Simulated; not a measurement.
A made-up structure of C2H6B2, closed shell:

B1  (-1.164, 0.586, -0.820)
C2  (0.009, 0.011, 0.010)
B3  (0.509, -1.452, -0.062)
C4  (0.642, 0.849, 0.863)
H5  (-1.778, -0.095, -1.588)
H6  (-1.469, 1.740, -0.692)
H7  (1.435, -1.794, 0.621)
H8  (-0.007, -2.253, -0.784)
H9  (-0.418, -0.140, 0.968)
H10  (0.347, 1.891, 0.971)
(Å)

It is relaxed with PBE-D4/def2-SVP and then PBE0-D4/def2-TZVP. Atoms count as bonded within 1.22 times the sum of their covalent radii (H–H: 0.88 Å). The end point is not checked to be a true minimum.

**Question.** Does its bonding change? (Judge from chemistry; the calculation decides.)

**Answer.** By the calculation: Yes. Formed: C4–H9; broken: C2–H9.

Where it ends: The first stage lowers the energy by 4.86 eV in 25 steps. It ends as C₂H₆B₂ ([BH2][C]([BH2])[CH2]):
B1  (-1.207, 0.581, -1.009)
C2  (-0.183, -0.056, -0.039)
B3  (0.369, -1.497, -0.156)
C4  (0.261, 0.703, 0.990)
H5  (-1.648, -0.029, -1.940)
H6  (-1.569, 1.711, -0.829)
H7  (1.166, -1.893, 0.649)
H8  (0.018, -2.230, -1.035)
H9  (0.981, 0.325, 1.715)
H10  (-0.082, 1.725, 1.140)
(Å)

Labels in which every atom is bracketed show which atoms are joined, not bond orders.

For scale, one of the runs: PBE0-D4/def2-TZVP relaxation, 160 basis functions, launched by `dft run in.yaml --threads 2 --pin off --events-out ev --progress --plain --max-ram 4352MiB`. Hardware: 2 CPU threads of an Arm Neoverse V1, shared host. Wall time about 29 s.
